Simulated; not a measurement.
Results of a calculation; reference values are marked as such.
Species: the aluminium ion Al4+. Configuration: [He] 2s1 2p5 3d1 (not the ground configuration).

Code: a radial shooting solver on a logarithmic mesh with Libxc functionals. Model: Dirac Kohn-Sham, B86b exchange with PBE correlation, spin-unpolarised, spherical densities, finite nucleus; open shells fill j = l - 1/2 first; Fermi nuclear charge, rms radius 3.061 fm.

Energy parts (eV):
total: -6278.767
kinetic: 6295.569
electron-nucleus: -14283.061
Hartree: 2136.610
exchange-correlation: -427.884

Orbitals (lengths in bohr, moments of r in powers of bohr; <r^-3> diverges for s and p1/2):
orbital  occ.  eigenvalue (eV)    <r^2>  <r^-3>
1s1/2       2        -1620.551  0.01938       -
2s1/2       1        -195.2037   0.4109       -
2p1/2       2        -158.9074   0.3663       -
2p3/2       3        -158.3768   0.3685   42.14
3d3/2       1         -34.5434    4.272  0.5178
3d5/2       0         -34.5366    4.274  0.5166

The highest occupied level is 3d3/2 at -34.543 eV. Summed over all electrons, <r^2> = 6.559 bohr^2, which gives a Langevin (diamagnetic) susceptibility term of -5.2 x 10^-6 cm^3/mol. The density falls to 0.001 e/bohr^3 at r = 3.16 bohr. The electron density at the nucleus is 1460 e/bohr^3.

Run time: the run behind this needed 0.06 s of wall time on one thread (processor not recorded).
